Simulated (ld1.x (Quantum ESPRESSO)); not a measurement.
The numbers below are computed, except where a source is named.
Pseudopotentials across the periodic table

Generated with ld1.x 7.5 (TM, RRKJ, ultrasoft, PAW), atompaw 4.2 or ONCVPSP 4.0.1. The cutoff is in Ry: for ld1.x and atompaw files where the sum of valence levels is converged to 10 mRy in a Bessel basis, for ONCV files where the hardest occupied wave has 1 mHa per electron of residual kinetic energy. The error is the largest all-electron minus pseudo excitation energy over each file’s own test configurations (ionisations up to +4, promotions, holes and added fractions of an electron), all of which were solved. The labels leave out finer settings (local radius, basis sizes, second energies), which also bear on the numbers. Spin-polarised tests are not counted. The rows are a selection from randomly drawn settings: files with unsolved tests, undetermined cutoffs or missed reference levels are left out.

A true bound ghost makes a file unfit for plane-wave use even where its test errors are small: the radial tests pick states by their node count and pass the ghost by.

| element | potential | cutoff (Ry) | largest error (meV) | bound ghosts |
| --- | --- | --- | --- | --- |
| Li | RRKJ, PBE, scalar-relativistic, rc 2.65/4.20 (sp), local s, core correction no, reference 2s1 2p0 | 6 | +4.9 | none |
| B | PAW, LDA (PZ), scalar-relativistic, rc 1.30/2.40/2.40 (spd), local smoothed, core correction yes, reference 2s2 2p0.5 | 18 | -8.5 | s |
| Ar | TM, PBE, non-relativistic, rc 1.05/1.25/1.35 (spd), local p, core correction yes, reference 3s2 3p5.5 | 70 | +198 | none |
| Mo | TM, PBE, scalar-relativistic, rc 2.35/1.30/1.60 (spd), local s, core correction no, reference 4p6 4d5 5s1 5p0 | 90 | -589 | none |
| Ru | TM, PBE, scalar-relativistic, rc 1.95/1.90/1.95 (spd), local d, core correction yes, reference 4p6 4d7 5s1 5p0 | 50 | -68 | s |
| Pu | PAW, revPBE, scalar-relativistic, rc 2.55/2.70/4.55/1.70 (spdf), local smoothed, core correction yes, reference 5f6 6s2 6p6 6d0 7s1 7p1 | 50 | -51 | none |

Problem. Fill in the row for Ar: ultrasoft, BLYP, fully relativistic, rc 1.05/1.25 (sp), local smoothed, core correction no, reference 3s2 3p6.

Solution. cutoff 40 Ry, largest error +99 meV, bound ghosts: s.

Cost: 7 timed runs behind this took 0.37 to 3.1 s of wall time each (median 1.1 s), on one thread (processor not recorded).
